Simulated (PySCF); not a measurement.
A calculated (UHF, PySCF 2.14, cc-pVDZ-X2C, scalar relativity by spin-free X2C-1e) atom or ion has these occupied shells.

```json
{"shell": "1s α", "electrons": "1", "orbital energy (eV)": "-142719.6", "rms radius, mean of both spins (bohr)": "0.0134"}
{"shell": "1s β", "electrons": "1", "orbital energy (eV)": "-142719.5", "rms radius, mean of both spins (bohr)": "0.0134"}
{"shell": "2s α", "electrons": "1", "orbital energy (eV)": "-27782.3", "rms radius, mean of both spins (bohr)": "0.0543"}
{"shell": "2s β", "electrons": "1", "orbital energy (eV)": "-27782.3", "rms radius, mean of both spins (bohr)": "0.0543"}
{"shell": "2p α", "electrons": "3", "orbital energy (eV)": "-22613.7", "rms radius, mean of both spins (bohr)": "0.0524"}
{"shell": "2p β", "electrons": "3", "orbital energy (eV)": "-22613.7", "rms radius, mean of both spins (bohr)": "0.0524"}
{"shell": "3s α", "electrons": "1", "orbital energy (eV)": "-7314.7", "rms radius, mean of both spins (bohr)": "0.139"}
{"shell": "3s β", "electrons": "1", "orbital energy (eV)": "-7313.8", "rms radius, mean of both spins (bohr)": "0.139"}
{"shell": "3p α", "electrons": "3", "orbital energy (eV)": "-5886.3", "rms radius, mean of both spins (bohr)": "0.146"}
{"shell": "3p β", "electrons": "3", "orbital energy (eV)": "-5885.3", "rms radius, mean of both spins (bohr)": "0.146"}
{"shell": "3d α", "electrons": "5", "orbital energy (eV)": "-4687.0", "rms radius, mean of both spins (bohr)": "0.135"}
{"shell": "3d β", "electrons": "5", "orbital energy (eV)": "-4685.9", "rms radius, mean of both spins (bohr)": "0.135"}
{"shell": "4s α", "electrons": "1", "orbital energy (eV)": "-2022.5", "rms radius, mean of both spins (bohr)": "0.297"}
{"shell": "4s β", "electrons": "1", "orbital energy (eV)": "-2022.0", "rms radius, mean of both spins (bohr)": "0.297"}
{"shell": "4p α", "electrons": "3", "orbital energy (eV)": "-1548.7", "rms radius, mean of both spins (bohr)": "0.322"}
{"shell": "4p β", "electrons": "3", "orbital energy (eV)": "-1548.3", "rms radius, mean of both spins (bohr)": "0.322"}
{"shell": "4d α", "electrons": "5", "orbital energy (eV)": "-1089.2", "rms radius, mean of both spins (bohr)": "0.337"}
{"shell": "4d β", "electrons": "5", "orbital energy (eV)": "-1088.6", "rms radius, mean of both spins (bohr)": "0.337"}
{"shell": "4f α", "electrons": "7", "orbital energy (eV)": "-638.88", "rms radius, mean of both spins (bohr)": "0.328"}
{"shell": "4f β", "electrons": "7", "orbital energy (eV)": "-637.52", "rms radius, mean of both spins (bohr)": "0.328"}
{"shell": "5s α", "electrons": "1", "orbital energy (eV)": "-506.32", "rms radius, mean of both spins (bohr)": "0.604"}
{"shell": "5s β", "electrons": "1", "orbital energy (eV)": "-503.19", "rms radius, mean of both spins (bohr)": "0.604"}
{"shell": "5p α", "electrons": "3", "orbital energy (eV)": "-352.14", "rms radius, mean of both spins (bohr)": "0.681"}
{"shell": "5p β", "electrons": "3", "orbital energy (eV)": "-347.89", "rms radius, mean of both spins (bohr)": "0.681"}
{"shell": "5d α", "electrons": "5", "orbital energy (eV)": "-191.49", "rms radius, mean of both spins (bohr)": "0.796"}
{"shell": "5d β", "electrons": "5", "orbital energy (eV)": "-185.24", "rms radius, mean of both spins (bohr)": "0.796"}
{"shell": "6s α", "electrons": "1", "orbital energy (eV)": "-102.19", "rms radius, mean of both spins (bohr)": "1.34"}
{"shell": "6s β", "electrons": "1", "orbital energy (eV)": "-99.248", "rms radius, mean of both spins (bohr)": "1.34"}
{"shell": "6p α", "electrons": "3", "orbital energy (eV)": "-61.143", "rms radius, mean of both spins (bohr)": "1.64"}
{"shell": "6p β", "electrons": "3", "orbital energy (eV)": "-59.120", "rms radius, mean of both spins (bohr)": "1.64"}
{"shell": "5f α", "electrons": "7", "orbital energy (eV)": "-44.303", "rms radius, mean of both spins (bohr)": "1.15"}
{"shell": "5f β", "electrons": "4", "orbital energy (eV)": "-41.835", "rms radius, mean of both spins (bohr)": "1.15"}
```

Name the element and its charge.

Fm³⁺ (fermium, charge +3), in [Rn] 5f11, one real determinant.
